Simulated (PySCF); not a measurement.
Isomers of C6H12O, one GFN2-xTB conformer each. Single-point energies are computed at PBE0/pcSseg-1 (PySCF, gas phase, no added dispersion term), electronic only.

Question: Rank them by PBE0/pcSseg-1 energy, lowest first (kJ/mol).
A. `[CH3:1][CH2:2][CH:3]([CH:4]=[O:5])[CH2:6][CH3:7]` with C1–C2–C3–C4 65°, C2–C3–C4–O5 -119°, C2–C3–C6–C7 175°
B. `[CH3:1][C:2]([CH3:3])([CH3:4])[CH2:5][CH:6]=[O:7]` with C2–C5–C6–O7 -2° (3,3-dimethylbutyraldehyde)
C. `[CH2:1]=[C:2]([CH3:3])[CH2:4][CH2:5][CH2:6][OH:7]` with C1–C2–C4–C5 -116°, C2–C4–C5–C6 175°, C4–C5–C6–O7 176°, C5–C6–O7–H 58°
D. `[CH3:1][C:2]1([OH:3])[CH2:4][CH2:5][CH2:6][CH2:7]1` with C1–C2–O3–H 176°, C1–C2–C4–C5 147°, C2–C4–C5–C6 -40°, C4–C5–C6–C7 39°, C5–C6–C7–C2 -24°
E. `[CH3:1][CH2:2][CH2:3][C@@H:4]([CH3:5])[CH:6]=[O:7]` with C1–C2–C3–C4 -179°, C2–C3–C4–C5 167°, C3–C4–C6–O7 -7° (2-methylpentanal)

Answer: D (0.0), B (21.1), E (24.4), A (28.6), C (87.4).

As drawn, the highest has a C=C bond outside aromatic rings, which the lowest lacks. Neighbours about 10 kJ/mol apart or less (CC(C)(C)CC=O and CCC[C@@H](C)C=O; CCC[C@@H](C)C=O and CCC(C=O)CC) can change places with a better method, another conformer or zero-point energy. GFN2-xTB itself gives, in the same order: 0.0, 72.9, 84.5, 80.9, 125.5. Both levels put the same isomer lowest; measured from each level's own lowest isomer, the values differ by up to 60.1 kJ/mol (CCC[C@@H](C)C=O: 84.5 against 24.4).

Q: Which frontier levels, dipoles and rotational constants go with these structures?

A: 
```tsv
SMILES	HOMO (eV, PBE0/pcSseg-1)	LUMO (eV)	dipole (D)	A, B, C (MHz)
CC1(O)CCCC1	-7.47	1.05	1.66	4037, 2227, 2084
CC(C)(C)CC=O	-7.30	-0.58	2.47	4066, 1863, 1790
CCC[C@@H](C)C=O	-7.34	-0.60	2.62	3821, 1626, 1257
CCC(C=O)CC	-7.24	-0.59	2.86	3387, 1895, 1329
C=C(C)CCCO	-7.13	0.54	1.23	6224, 1076, 994.0
```

Time and hardware: 5 timed runs behind this (PBE0/pcSseg-1 NMR shielding; inputs of 19 atoms) took 12 to 52 s of wall time each (median 35 s), on one thread of various AMD EPYC, Arm Neoverse and Intel Xeon processors. The hosts were shared with other jobs, which can slow a run.
